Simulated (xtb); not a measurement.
Here is a job for xtb.
```
$ xtb mol.xyz --gfn 2 --json

# file mol.xyz
9

C      1.27989193     0.12352179     0.00919112
C      0.00825223     0.47486055     0.00924347
H      1.58086326    -0.91147352    -0.00926160
H      2.07459801     0.84971927     0.02748105
H     -0.26659719     1.52209281     0.02807201
C     -1.13573952    -0.48243353    -0.01537878
H     -0.78376375    -1.51090673    -0.03343425
H     -1.76443256    -0.33959044     0.86334919
H     -1.75509560    -0.30553422    -0.89454124
```

Q: What does this run give for the partial charges in atom order, dipole moment, total energy, HOMO-LUMO gap?

A: 
```json
{
 "partial_charges_in_atom_order": "C1 -0.10, C2 -0.02, H3 0.03, H4 0.03, H5 0.03, C6 -0.10, H7 0.04, H8 0.04, H9 0.04",
 "dipole_moment": "0.46 D",
 "total_energy": "-9.4423 Eh",
 "HOMO-LUMO gap": "5.46 eV"
}
```
